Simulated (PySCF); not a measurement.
All values below come from PBE-D3(BJ)/def2-TZVP // PBE-D3(BJ)/def2-SVP run with PySCF 2.14.0. Gas-phase values, no solvent. One relaxed conformer stands for a flexible species; it need not be the lowest. 

Reference species: [Mo(Cl)4(CH3)2] (neutral, multiplicity 1).

| Item | Result |
|---|---|
| coordination number | 6 |
| LUMO | -5.61 eV |
| HOMO–LUMO gap | 1.50 eV |

Changed species: [Mo(Cl)5(CH3)] (1 of 6 Cl replaced by CH3; the reference has 2 of 6 Cl replaced by CH3).

**Question.** Predict the effect on the coordination number, LUMO and HOMO–LUMO gap.

**Answer.** the coordination number stays essentially unchanged; the LUMO falls by 0.26 eV, to -5.87 eV; the HOMO–LUMO gap falls by 0.57 eV, to 0.93 eV.
